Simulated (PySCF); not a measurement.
PySCF was given this input:
```python
from pyscf import gto, scf, dft

mol = gto.M(
    atom='''
C     0.052941   -0.723578   -0.775682
S    -0.048996   -0.074574    0.808611
C    -0.035316    0.729533   -0.834819
H     0.835951   -1.371669   -1.116288
H     0.827210    1.351631   -1.060041
H    -0.984976    1.177494   -1.098431
''',
    basis='cc-pvtz',
    charge=0,
    spin=1,
    verbose=4,
)

mf = dft.UKS(mol)
mf.xc = 'lda,vwn'
mf.kernel()
mf.analyze()
```

Question: What is the computed <S^2> (SVWN5/cc-pVTZ (PySCF))?

Answer: 0.752

Question: What number of basis functions does SVWN5/cc-pVTZ give?

Answer: 136

Question: Give the dipole moment at the level SVWN5/cc-pVTZ.

Answer: 1.28 D

Question: What is the computed HOMO energy (SVWN5/cc-pVTZ)?

Answer: -4.57 eV

Question: Predict the total energy from SVWN5/cc-pVTZ.

Answer: -474.0645 Eh

Question: What nuclear repulsion energy does SVWN5/cc-pVTZ give?

Answer: 94.4035 Eh

These values belong to the state on which the SCF converged, which isn't shown to be the lowest.
